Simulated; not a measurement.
Isolated molecules relaxed with PBE0-D4/def2-TZVP; ΔE leaves out vibrations. CCSD(T)/CBS is the MP2 limit (def2-TZVPP, def2-QZVPP) plus CCSD(T) − MP2 in def2-TZVPP, frozen cores. Functionals use def2-TZVPP. B3LYP here is the variant with VWN-RPA as its local correlation; programs differ in this. For Ge outer-core shells are correlated without core-valence functions, which leaves a few kJ/mol of doubt a bond. Scalar relativity is left out up to krypton. Each species was taken in one conformer, which may not be the lowest.

`B1OCO1` + `C[CH2][GeH]([SiH3])[Cl]` → `[SiH3]B1OCO1` + `C[CH2][GeH2][Cl]`  (redistribution)

`B1OCO1`:

```xyz
7

B     0.921    0.030    0.534
O     0.634    0.310   -0.787
C    -0.698   -0.022   -0.405
O    -0.354   -0.301    0.950
H     1.946    0.063    1.129
H    -1.071   -0.906   -0.928
H    -1.379    0.827   -0.493
```

`C[CH2][GeH]([SiH3])[Cl]`:

Cartesian coordinates in Å:
```
C -0.628 1.636 -0.743
C -1.167 0.217 -0.837
Ge -0.467 -0.972 0.551
Si 1.912 -1.079 0.680
Cl -1.104 -0.128 2.457
H -1.066 2.275 -1.515
H 0.457 1.666 -0.870
H -0.858 2.083 0.227
H -0.923 -0.239 -1.801
H -2.256 0.201 -0.744
H -1.129 -2.362 0.482
H 2.460 -1.641 -0.584
H 2.310 -1.946 1.817
H 2.458 0.288 0.879
```

`[SiH3]B1OCO1`:

```xyz
10

Si    0.306   -1.900   -0.050
B    -0.001    0.091    0.011
O    -0.728    0.877    0.894
C    -0.310    1.947    0.054
O     0.428    1.108   -0.828
H    -0.753   -2.543   -0.876
H     1.628   -2.202   -0.658
H     0.253   -2.475    1.320
H     0.328    2.662    0.578
H    -1.151    2.435   -0.445
```

`C[CH2][GeH2][Cl]`:

```xyz
11

C     1.047   -0.987   -0.054
C     0.128   -0.008   -0.770
Ge   -0.955    1.057    0.450
Cl   -2.178   -0.319    1.594
H     1.756   -0.470    0.596
H     1.626   -1.577   -0.769
H     0.478   -1.683    0.566
H     0.698    0.693   -1.388
H    -0.562   -0.530   -1.438
H    -0.106    1.821    1.480
H    -1.932    2.002   -0.268
```

```json
{"level": "PBE-D4", "ΔE (kcal/mol)": "8.5", "difference from CCSD(T)/CBS": "-0.2"}
{"level": "r2SCAN-D4", "ΔE (kcal/mol)": "8.4", "difference from CCSD(T)/CBS": "-0.3"}
{"level": "PBE0-D4", "ΔE (kcal/mol)": "8.6", "difference from CCSD(T)/CBS": "-0.1"}
{"level": "B3LYP-D4", "ΔE (kcal/mol)": "8.8", "difference from CCSD(T)/CBS": "0.1"}
{"level": "ωB97X-V", "ΔE (kcal/mol)": "7.7", "difference from CCSD(T)/CBS": "-1.0"}
{"level": "ωB97M-V", "ΔE (kcal/mol)": "8.5", "difference from CCSD(T)/CBS": "-0.2"}
{"level": "B2PLYP", "ΔE (kcal/mol)": "8.0", "difference from CCSD(T)/CBS": "-0.7"}
{"level": "PBE", "ΔE (kcal/mol)": "7.7", "difference from CCSD(T)/CBS": "-1.0"}
{"level": "r2SCAN", "ΔE (kcal/mol)": "8.2", "difference from CCSD(T)/CBS": "-0.5"}
{"level": "PBE0", "ΔE (kcal/mol)": "7.9", "difference from CCSD(T)/CBS": "-0.8"}
{"level": "B3LYP", "ΔE (kcal/mol)": "7.5", "difference from CCSD(T)/CBS": "-1.2"}
{"level": "HF/def2-TZVPP", "ΔE (kcal/mol)": "7.1", "difference from CCSD(T)/CBS": "-1.6"}
{"level": "MP2/def2-TZVPP", "ΔE (kcal/mol)": "9.0", "difference from CCSD(T)/CBS": "0.3"}
{"level": "SCS-MP2/def2-TZVPP", "ΔE (kcal/mol)": "8.3", "difference from CCSD(T)/CBS": "-0.4"}
{"level": "CCSD/def2-TZVPP", "ΔE (kcal/mol)": "7.9", "difference from CCSD(T)/CBS": "-0.8"}
{"level": "CCSD(T)/def2-TZVPP", "ΔE (kcal/mol)": "8.0", "difference from CCSD(T)/CBS": "-0.7"}
{"level": "HF/def2-QZVPP", "ΔE (kcal/mol)": "7.0", "difference from CCSD(T)/CBS": "-1.7"}
{"level": "MP2/def2-QZVPP", "ΔE (kcal/mol)": "9.4", "difference from CCSD(T)/CBS": "0.7"}
{"level": "SCS-MP2/def2-QZVPP", "ΔE (kcal/mol)": "8.6", "difference from CCSD(T)/CBS": "-0.1"}
{"level": "HF/CBS(def2)", "ΔE (kcal/mol)": "7.0", "difference from CCSD(T)/CBS": "-1.7"}
{"level": "MP2/CBS(def2)", "ΔE (kcal/mol)": "9.7", "difference from CCSD(T)/CBS": "1.0"}
{"level": "CCSD/CBS(def2)", "ΔE (kcal/mol)": "8.6", "difference from CCSD(T)/CBS": "-0.1"}
{"level": "CCSD(T)/CBS", "ΔE (kcal/mol)": "8.7", "difference from CCSD(T)/CBS": "0"}
```

Largest T1 diagnostic among the species: 0.015.

In def2-TZVPP, CCSD(T) changes the Hartree–Fock value by +0.9 kcal/mol (the triples alone add +0.1 kcal/mol) and MP2 changes it by +2.0 kcal/mol. The D4 term adds +1.3 kcal/mol with B3LYP and +0.8 kcal/mol with PBE0; it sums over pairs of atoms, weighted by their polarisabilities, and B3LYP, whose exchange is more repulsive, gets the larger term.

CCSD(T)/CBS has its own doubt, a few kJ/mol and more with outer-core shells, so smaller differences from it don't rank the levels.

Wall-clock times of runs on species here (7 to 14 atoms): PBE-D4/def2-TZVPP single point (4 runs), 1.6 to 8 s each on 2 to 4 threads; B3LYP-D4/def2-TZVPP single point (4 runs), 2.5 to 17 s each on 2 to 4 threads; wB97X-V/def2-TZVPP single point (4 runs), 5 to 22 s each on 2 to 4 threads; wB97M-V/def2-TZVPP single point (4 runs), 6.5 to 36 s each on 2 to 4 threads; PBE0-D4/def2-TZVP relaxation (4 runs), 13 to 21 s each on 2 to 4 threads, plus one NVIDIA H100 GPU for one of the runs; PBE0-D4/def2-TZVP vibrational analysis (2 runs), 21 s to 2.3 min each on 2 to 4 threads. They ran on Arm Neoverse V1 or Arm Neoverse V2 (where recorded). Some hosts and some GPUs were shared, so the times are rough. The program was a development build.
